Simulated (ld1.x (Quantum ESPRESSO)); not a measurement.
**hydrogen (H): ultrasoft pseudisation with BLYP, scalar-relativistic reference atom.**

ld1.x (Quantum ESPRESSO) 7.5 was run on this input:

```
&input
   title='H', zed=1., rel=1, dft='BLYP', iswitch=3,
   config='1s1 2p-2',
   nld=2, rlderiv=1.40, eminld=-2.0, emaxld=5.0, deld=0.02
 /
 &inputp
   pseudotype=3, tm=.true., lloc=-2, rcloc=1.25,
   nlcc=.false.,
   which_augfun='PSQ', rmatch_augfun=0.55,
   file_pseudopw='H.UPF', file_wfcaegen='ae.wfc', file_wfcncgen='nc.wfc', file_beta='beta', file_chi='chi', file_wfcusgen='us.wfc'
 /
4
1S  1  0   1.00   0.00  1.10  1.30  0.0
1S  1  0   0.00   0.20  1.10  1.30  0.0
2P  2  1  -2.00   0.05  0.80  1.10  0.0
2P  2  1  -2.00   2.10  0.80  1.10  0.0
 &test
   configts(1)='1s1'
 /
```

Command:

```bash
ld1.x < H.in > H.out
```

Output (shortened: banner, matrices, multipoles, cross overlaps and the repeated all-electron block are left out):

```
Program LD1 v.7.5
     --------------------------- All-electron run ----------------------------

     H
     scalar relativistic calculation

     atomic number is  1.00
     dft =BLYP   lsd =0 sic =0 latt =0  beta=0.20 tr2=1.0E-14
     Exchange-correlation= BLYP
                           (   1   3   1   3   0   0   0)
     mesh = 929 r(mesh) =  99.48432 a.u. xmin = -7.00 dx = 0.01250
     1 Ry =  13.60569312 eV, c = 137.03599908

     n l     nl                  e(Ry)          e(Ha)          e(eV)
     1 0     1S 1( 1.00)        -0.4801        -0.2400        -6.5315

     final scf error:  4.1E-15 reached in  21 iterations

     Etot =      -0.922660 Ry,      -0.461330 Ha,     -12.553426 eV

     Ekin =       0.905668 Ry,       0.452834 Ha,      12.322243 eV
     Encl =      -1.897518 Ry,      -0.948759 Ha,     -25.817048 eV
     Eh   =       0.580307 Ry,       0.290153 Ha,       7.895477 eV
     Exc  =      -0.511117 Ry,      -0.255558 Ha,      -6.954097 eV

     normalization and overlap integrals

     s(1S/1S) =  1.000000  <r> =   1.6357  <r2> =    3.6711  r(max) =   1.0126

     ------------------------ End of All-electron run ------------------------

     --------------------- Generating US pseudopotential ---------------------

      Generating local potential from pseudized AE potential:
      Matching radius rcloc =   1.2500
      Enforcing V''(0)=0 (lloc=-2)

      Local pseudo, rcloc= 1.252 Estimated cut-off energy=    18.58 Ry
      Wfc-us  1S rcutus= 1.284  Estimated cut-off energy=    27.51 Ry
      Wfc-us  1S rcutus= 1.284  Estimated cut-off energy=    29.82 Ry
      Wfc-us  2P rcutus= 1.105  Estimated cut-off energy=    55.95 Ry
      Wfc-us  2P rcutus= 1.105  Estimated cut-off energy=    58.21 Ry

     Q pseudized with Bessel functions
     Expected ecutrho=    1214.1173 due to l1=  1   l2=  1

     ------------------- End of pseudopotential generation -------------------

     Computing logarithmic derivative in   1.39274
     Computing logarithmic derivative in   1.39274
     Computing the partial wave expansion
     R is outside the sphere for l=    0 j= 0.00
     R is outside the sphere for l=    0 j= 0.00
     R is outside the sphere for l=    1 j= 0.00
     R is outside the sphere for l=    1 j= 0.00

     ---------------------- Testing the pseudopotential ----------------------

     H
     scalar relativistic calculation

     atomic number is  1.00   valence charge is  1.00
     dft =BLYP   lsd =0 sic =0 latt =0  beta=0.20 tr2=1.0E-14
     mesh = 929 r(mesh) =  99.48432 xmin = -7.00 dx = 0.01250

     n l     nl             e AE (Ry)        e PS (Ry)    De AE-PS (Ry)
     1 0     1S   1( 1.00)       -0.48006       -0.48006        0.00000

     eps = 3.5E-15  iter =  3

     Etot =      -0.922660 Ry,      -0.461330 Ha,     -12.553426 eV
     Etotps =    -0.925213 Ry,      -0.462607 Ha,     -12.588165 eV

     Ekin =       0.781809 Ry,       0.390905 Ha,      10.637057 eV
     Encl =      -1.461921 Ry,      -0.730961 Ha,     -19.890454 eV
     Ehrt =       0.580275 Ry,       0.290138 Ha,       7.895048 eV
     Ecxc =      -0.510871 Ry,      -0.255436 Ha,      -6.950754 eV
     Epseu=      -0.314505 Ry,      -0.157253 Ha,      -4.279060 eV

     ---------------------- End of pseudopotential test ----------------------
```

Generation and configuration tests took about 0.38 s on one core of a shared server CPU.

Transferability test of the new file with ld1.x, input:

```
&input
   title='H', zed=1., rel=1, dft='BLYP', iswitch=2,
   config='1s1 2p-2'
 /
 &test
   file_pseudo='H.UPF', nconf=2,
   configts(1)='1s1',
   configts(2)='1s0.5'
 /
```

```bash
ld1.x < H.test.in > H.test.out
```

Pseudopotential blocks of its output, shortened (energy terms left out):

```
     ---------------------- Testing the pseudopotential ----------------------

     n l     nl             e AE (Ry)        e PS (Ry)    De AE-PS (Ry)
     1 0     1S   1( 1.00)       -0.48006       -0.48006        0.00000

     eps = 3.4E-15  iter =  3

     Etot =      -0.922660 Ry,      -0.461330 Ha,     -12.553426 eV
     Etotps =    -0.925213 Ry,      -0.462607 Ha,     -12.588165 eV

     ---------------------- End of pseudopotential test ----------------------

          ---------------------- Testing the pseudopotential ----------------------

     n l     nl             e AE (Ry)        e PS (Ry)    De AE-PS (Ry)
     1 0     1S   1( 0.50)       -0.93833       -0.93830       -0.00003

     eps = 9.9E-15  iter =  7

     Etot =      -0.571051 Ry,      -0.285525 Ha,      -7.769542 eV
     Etotps =    -0.572899 Ry,      -0.286450 Ha,      -7.794689 eV
     dEtot_ae =       0.351609 Ry
     dEtot_ps =       0.352314 Ry,   Delta E=      -0.000705 Ry

     ---------------------- End of pseudopotential test ----------------------
```
